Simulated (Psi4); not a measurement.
C₆H₁₃, charge +1, singlet, at a GFN2-xTB geometry (a state made from the parent by changing its charge); CCSD/STO-3G (Psi4).

Starting point, a job that works:

Psi4 was given this input:
```
memory 2 GB

molecule mol {
1 1
C    -2.949279    0.264206   -0.044076
C    -1.718966   -0.556580   -0.410393
C    -0.444625   -0.048357    0.006122
C     0.728606   -0.837299    0.224933
C     2.100306   -0.223421   -0.132010
C     2.294877    1.214187    0.322334
H    -3.153902    0.169078    1.019640
H    -2.813848    1.317324   -0.275346
H    -3.817941   -0.097586   -0.585440
H    -1.845227   -1.625078   -0.204659
H    -1.608093   -0.501842   -1.515004
H    -0.364084    1.023704    0.170653
H     0.728884   -0.897410    1.332450
H     0.634509   -1.863284   -0.141436
H     2.210796   -0.285466   -1.216495
H     2.871253   -0.853537    0.311028
H     1.667849    1.907093   -0.232832
H     2.096551    1.326447    1.385633
H     3.327742    1.504141    0.150344
}

set {
  basis sto-3g
  reference rhf
}

energy('ccsd')
print_variables()
```

It converges to -232.17176 Eh.

Edit:
```diff
-energy('ccsd')
+Energy('ccsd')
 print_variables()
```

Question: Predict the outcome of the edited job.

Answer: The driver's name is misspelt. The program stops before any SCF cycle: `NameError: name 'Energy' is not defined`.

Edit:
```diff
+symmetry d2h
 }
```

Question: What does the program do after this edit?

Answer: A point group was forced that the molecule lacks. The program stops before any SCF cycle: `Fatal Error: User specified point group (D2h) is not a subgroup of the highest`.

Edit:
```diff
 1 1
-C    -2.949279    0.264206   -0.044076
-C    -1.718966   -0.556580   -0.410393
-C    -0.444625   -0.048357    0.006122
-C     0.728606   -0.837299    0.224933
-C     2.100306   -0.223421   -0.132010
-C     2.294877    1.214187    0.322334
-H    -3.153902    0.169078    1.019640
-H    -2.813848    1.317324   -0.275346
-H    -3.817941   -0.097586   -0.585440
-H    -1.845227   -1.625078   -0.204659
-H    -1.608093   -0.501842   -1.515004
-H    -0.364084    1.023704    0.170653
-H     0.728884   -0.897410    1.332450
-H     0.634509   -1.863284   -0.141436
-H     2.210796   -0.285466   -1.216495
-H     2.871253   -0.853537    0.311028
-H     1.667849    1.907093   -0.232832
-H     2.096551    1.326447    1.385633
-H     3.327742    1.504141    0.150344
+C    -2.94927901    0.26420603   -0.04407592
+C    -1.71896567   -0.55657957   -0.41039254
+C    -0.44462500   -0.04835749    0.00612175
+C     0.72860557   -0.83729902    0.22493308
+C     2.10030586   -0.22342099   -0.13200974
+C     2.29487662    1.21418713    0.32233409
+H    -3.15390196    0.16907799    1.01963996
+H    -2.81384841    1.31732401   -0.27534581
+H    -3.81794084   -0.09758623   -0.58543955
+H    -1.84522700   -1.62507805   -0.20465902
+H    -1.60809313   -0.50184246   -1.51500375
+H    -0.36408382    1.02370447    0.17065270
+H     0.72888414   -0.89740958    1.33245024
+H     0.63450917   -1.86328353   -0.14143623
+H     2,21079635   -0.28546585   -1.21649530
+H     2.87125251   -0.85353746    0.31102804
+H     1.66784948    1.90709255   -0.23283176
+H     2.09655113    1.32644675    1.38563261
+H     3.32774218    1.50414099    0.15034367
 }
```

Question: What does the program do after this edit?

Answer: A coordinate of atom 15 has a decimal comma. The program stops before any SCF cycle: `qcelemental.exceptions.MoleculeFormatError: Unprocessable Molecule remnants under [psi4, xyz, xyz+, psi4+]:`.

Edit:
```diff
-}
```

Question: Predict the outcome of the edited job.

Answer: The molecule block isn't closed. The program stops before any SCF cycle: `SyntaxError: '{' was never closed`.

Edit:
```diff
   reference rhf
+  scf_typ df
 }
```

Question: Predict the outcome of the edited job.

Answer: An option was typed that Psi4 doesn't have. The program stops before any SCF cycle: `Fatal Error: SCF_TYP is not a valid option.`.
